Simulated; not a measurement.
Results at the PBE0-D4/def2-TZVP geometry: LUMO energy (ωB97M-V/def2-TZVPP) 1.89 eV; HOMO energy (PBE/def2-TZVPP) -7.13 eV; LUMO energy (PBE0/def2-TZVPP) -0.31 eV.

Which molecule gave them?
A. `CSC([SiH3])S`
B. `C#C[S][SnH]([GaH2])[CH2][SiH3]`
C. `FC(F)=N[SiH3]`
D. `C=[C]([AlH2])[SiH2]O`

C. The others give `C=[C]([AlH2])[SiH2]O`: 0.02, -6.39, -1.73; `C#C[S][SnH]([GaH2])[CH2][SiH3]`: -0.06, -5.44, -1.76; `CSC([SiH3])S`: 1.65, -5.29, -0.13.

Wall times of runs on species here: PBE0-D4/def2-TZVP vibrational analysis (3 runs), 2.3 to 3 min each. They ran on 2 to 4 threads of AMD EPYC 7R13 or Arm Neoverse V1 (where recorded), plus one NVIDIA H100 GPU for one of the runs. Some shared hosts and GPUs; development build.
